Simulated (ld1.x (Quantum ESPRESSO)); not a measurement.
**PBE TM dataset for Ni (Z = 28), fully relativistic all-electron reference.**

ld1.x (Quantum ESPRESSO) 7.5 was run on this input:

```
&input
   title='Ni', zed=28., rel=2, dft='PBE', iswitch=3,
   config='[Ar] 3d8 4s2 4p0', rel_dist='average',
   nld=5, rlderiv=1.40, eminld=-10.0, emaxld=5.0, deld=0.04
 /
 &inputp
   pseudotype=2, tm=.true., lloc=0,
   nlcc=.true., new_core_ps=.true.,
   file_pseudopw='Ni.UPF', file_wfcaegen='ae.wfc', file_wfcncgen='nc.wfc', file_beta='beta', file_chi='chi'
 /
3
3P  2  1   6.00   0.00  1.15  1.15  0.0
3D  3  2   8.00   0.00  1.30  1.30  0.0
3S  1  0   2.00   0.00  0.70  0.70  0.0
 &test
   configts(1)='3s2 3p6 3d8 4s2 4p0'
 /
```

Command:

```bash
ld1.x < Ni.in > Ni.out
```

Output (shortened: banner, matrices, multipoles, cross overlaps and the repeated all-electron block are left out):

```
Program LD1 v.7.5
     --------------------------- All-electron run ----------------------------

     Ni
     dirac relativistic calculation

     atomic number is 28.00
     dft =PBE   lsd =0 sic =0 latt =0  beta=0.20 tr2=1.0E-14
     Exchange-correlation= PBE
                           (   1   4   3   4   0   0   0)
     mesh =1195 r(mesh) =  98.77016 a.u. xmin = -7.00 dx = 0.01250
     1 Ry =  13.60569312 eV, c = 137.03599908

     n l j   nl                  e(Ry)          e(Ha)          e(eV)
     Spin orbit split results
     1 0 0.5 1S 1( 2.00)      -603.4398      -301.7199     -8210.2166
     2 0 0.5 2S 1( 2.00)       -72.1398       -36.0699      -981.5117
     2 1 0.5 2P 1( 2.00)       -62.9226       -31.4613      -856.1050
     2 1 1.5 2P 1( 4.00)       -61.6376       -30.8188      -838.6220
     3 0 0.5 3S 1( 2.00)        -8.1606        -4.0803      -111.0301
     3 1 0.5 3P 1( 2.00)        -5.3546        -2.6773       -72.8526
     3 1 1.5 3P 1( 4.00)        -5.1923        -2.5961       -70.6444
     3 2 1.5 3D 1( 3.20)        -0.6628        -0.3314        -9.0176
     3 2 2.5 3D 1( 4.80)        -0.6452        -0.3226        -8.7783
     4 0 0.5 4S 1( 2.00)        -0.4147        -0.2073        -5.6422
     4 1 0.5 4P 1( 0.00)        -0.0926        -0.0463        -1.2599
     4 1 1.5 4P 1( 0.00)        -0.0888        -0.0444        -1.2085
     Averaged results
     1 0     1S 1( 2.00)      -603.4398      -301.7199     -8210.2166
     2 0     2S 1( 2.00)       -72.1398       -36.0699      -981.5117
     2 1     2P 1( 6.00)       -62.0659       -31.0330      -844.4497
     3 0     3S 1( 2.00)        -8.1606        -4.0803      -111.0301
     3 1     3P 1( 6.00)        -5.2464        -2.6232       -71.3805
     3 2     3D 1( 8.00)        -0.6522        -0.3261        -8.8740
     4 0     4S 1( 2.00)        -0.4147        -0.2073        -5.6422
     4 1     4P 1( 0.00)        -0.0901        -0.0450        -1.2256

     final scf error:  7.5E-15 reached in  37 iterations

     Etot =   -3041.161311 Ry,   -1520.580656 Ha,  -41377.107538 eV

     Ekin =    3090.347131 Ry,    1545.173565 Ha,   42046.314705 eV
     Encl =   -7306.506790 Ry,   -3653.253395 Ha,  -99410.089190 eV
     Eh   =    1301.553227 Ry,     650.776614 Ha,   17708.533796 eV
     Exc  =    -126.554879 Ry,     -63.277440 Ha,   -1721.866848 eV

     normalization and overlap integrals

     s(1S/1S) =  1.000000  <r> =   0.0541  <r2> =    0.0039  r(max) =   0.0353
     s(2S/2S) =  1.000000  <r> =   0.2447  <r2> =    0.0707  r(max) =   0.2055
     s(2P/2P) =  1.000000  <r> =   0.2131  <r2> =    0.0558  r(max) =   0.1641
     s(2P/2P) =  1.000000  <r> =   0.2163  <r2> =    0.0574  r(max) =   0.1662
     s(3S/3S) =  1.000000  <r> =   0.7399  <r2> =    0.6327  r(max) =   0.6410
     s(3P/3P) =  1.000000  <r> =   0.7717  <r2> =    0.7036  r(max) =   0.6410
     s(3P/3P) =  1.000000  <r> =   0.7818  <r2> =    0.7222  r(max) =   0.6491
     s(3D/3D) =  1.000000  <r> =   1.0063  <r2> =    1.3745  r(max) =   0.6252
     s(3D/3D) =  1.000000  <r> =   1.0141  <r2> =    1.3982  r(max) =   0.6331
     s(4S/4S) =  1.000000  <r> =   2.8075  <r2> =    9.2356  r(max) =   2.2374
     s(4P/4P) =  1.000000  <r> =   4.3382  <r2> =   22.9910  r(max) =   3.1355
     s(4P/4P) =  1.000000  <r> =   4.4090  <r2> =   23.7462  r(max) =   3.2149

     ------------------------ End of All-electron run ------------------------

     --------------------- Generating NC pseudopotential ---------------------

      Generating local pot.: lloc=0, matching radius rcloc =   0.7000

      Computing core charge for nlcc:

       r > 0.35 : true rho core
      Core charge pseudized with two Bessel functions
      Integrated core pseudo-charge :   9.36

     Fully relativistic calculation: |psi|^2

     Wfc 3P LC norm =  0.99962423 SC norm =  0.00037523 missing  0.00000054

     Wfc 3P LC norm =  0.99963191 SC norm =  0.00036574 missing  0.00000235

     Wfc 3D LC norm =  0.99976012 SC norm =  0.00023982 missing  0.00000006

     Wfc 3D LC norm =  0.99976252 SC norm =  0.00022805 missing  0.00000942

      Wfc   3P  rcut= 1.153  Using Troullier-Martins method

      Wfc   3P  rcut= 1.153  Using Troullier-Martins method

      Wfc   3D  rcut= 1.307  Using Troullier-Martins method

      Wfc   3D  rcut= 1.307  Using Troullier-Martins method

     ------------------- End of pseudopotential generation -------------------

     Computing logarithmic derivative in   1.40013
     Computing logarithmic derivative in   1.40013
     Computing the partial wave expansion
       no projector for channel:   0
     R is outside the sphere for l=    1 j= 0.50
     R is outside the sphere for l=    1 j= 1.50
     R is outside the sphere for l=    2 j= 1.50
     R is outside the sphere for l=    2 j= 2.50

     ---------------------- Testing the pseudopotential ----------------------

     Ni
     dirac relativistic calculation

     atomic number is 28.00   valence charge is 18.00
     dft =PBE   lsd =0 sic =0 latt =0  beta=0.20 tr2=1.0E-14
     mesh =1195 r(mesh) =  98.77016 xmin = -7.00 dx = 0.01250

     n l  j  nl             e AE (Ry)       e PS (Ry)    De AE-PS (Ry)
     1 0 0.5 3S   1( 2.00)       -8.16056       -8.16089        0.00033
     2 1 0.5 3P   1( 2.00)       -5.35457       -5.35457        0.00000
     2 1 1.5 3P   1( 4.00)       -5.19227       -5.19230        0.00003
     3 2 1.5 3D   1( 3.20)       -0.66278       -0.66277       -0.00001
     3 2 2.5 3D   1( 4.80)       -0.64520       -0.64521        0.00002
     2 0 0.5 4S   1( 2.00)       -0.41469       -0.41807        0.00338
     3 1 0.5 4P   1( 0.00)       -0.09260       -0.09315        0.00055
     3 1 1.5 4P   1( 0.00)       -0.08882       -0.08940        0.00058

     eps = 9.3E-15  iter = 15

     Etot =   -3041.161311 Ry,   -1520.580656 Ha,  -41377.107538 eV
     Etotps =  -378.920700 Ry,    -189.460350 Ha,   -5155.478765 eV

     Ekin =     181.708919 Ry,      90.854460 Ha,    2472.275792 eV
     Encl =    -716.781546 Ry,    -358.390773 Ha,   -9752.309746 eV
     Ehrt =     291.613848 Ry,     145.806924 Ha,    3967.608521 eV
     Ecxc =     -78.378439 Ry,     -39.189220 Ha,   -1066.392991 eV
     (Ecc =     -42.612547 Ry,     -21.306273 Ha,    -579.773238 eV)
     Epseu=     -57.083482 Ry,     -28.541741 Ha,    -776.660342 eV

     ---------------------- End of pseudopotential test ----------------------
```

A Bessel basis up to 400 Ry misses an occupied level by 0.02 Ry, so cutoffs and ghosts were not judged. ld1.x takes every shell without a wave as core, so the model core holds the 4s electrons as well and exchange and correlation see them twice. This cancels in the reference configuration, but the file is broken for other ones, and its errors say nothing about a proper core correction.

Generation and configuration tests took about 4 s on one core of a shared server CPU.
